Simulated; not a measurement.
Isoelectronic series with 13 electrons, each ion in its NIST ground configuration. Calculated with a radial shooting solver on a logarithmic mesh with Libxc functionals: scalar-relativistic Kohn-Sham, PBE, spin-polarised, spherical densities, point nucleus; open shells are filled with parallel spins first (spin-orbit coupling, left out, can overturn this in heavy ions). Total energies (hartree) and mean radii <r> (bohr):

ion    configuration  E (hartree)   3p up  3s down
Al      [Ne] 3s2 3p1   -242.69177   3.402    2.535
Sc8+    [Ne] 3s2 3p1   -741.41888  0.9633   0.9468
Cu16+   [Ne] 3s2 3p1  -1525.58294  0.5870   0.5967
Rb24+   [Ne] 3s2 3p1  -2602.54750  0.4229   0.4352
Rh32+   [Ne] 3s2 3p1  -3983.18387  0.3300   0.3411
I40+    [Ne] 3s2 3p1  -5682.19632  0.2700   0.2790
Pm48+   [Ne] 3s2 3p1   -7718.9726  0.2278   0.2347
Tm56+   [Ne] 3s2 3p1  -10118.9196  0.1964   0.2013
Ir64+   [Ne] 3s2 3p1  -12915.5566  0.1721   0.1750
At72+   [Ne] 3s2 3p1  -16153.9192  0.1527   0.1535
Np80+   [Ne] 3s2 3p1  -19896.4069  0.1368   0.1355
Md88+   [Ne] 3s2 3p1  -24233.6407  0.1234   0.1199
Mt96+   [Ne] 3s2 3p1  -29306.9086  0.1121   0.1061

Cost: 13 timed runs behind this needed 0.16 to 5.3 s of wall time each (median 0.18 s), on one thread of Arm Neoverse N1. The hosts were shared with other jobs.
